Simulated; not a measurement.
The numbers below are computed, except where a source is named.
The gadolinium ion Gd2+, 62 electrons, occupied as [Xe] 4f(5/2: 6, 7/2: 2) (not the ground configuration). Level of theory: Dirac Kohn-Sham, PBE, spin-unpolarised, spherical densities, finite nucleus; Fermi nuclear charge, rms radius 5.1569 fm (a radial shooting solver on a logarithmic mesh with Libxc functionals).

X-ray form factor f0, the Fourier transform of the density (f0(0) = 62):

sin(theta)/lambda (1/angstrom),f0 (electrons)
0.05,61.285
0.1,59.285
0.15,56.365
0.2,52.964
0.25,49.460
0.3,46.104
0.4,40.240
0.5,35.485
0.6,31.542
0.8,25.331
1,20.972
1.25,17.514
1.5,15.240
2,11.617

Time and hardware: the run behind this took 0.19 s on one thread (processor not recorded).
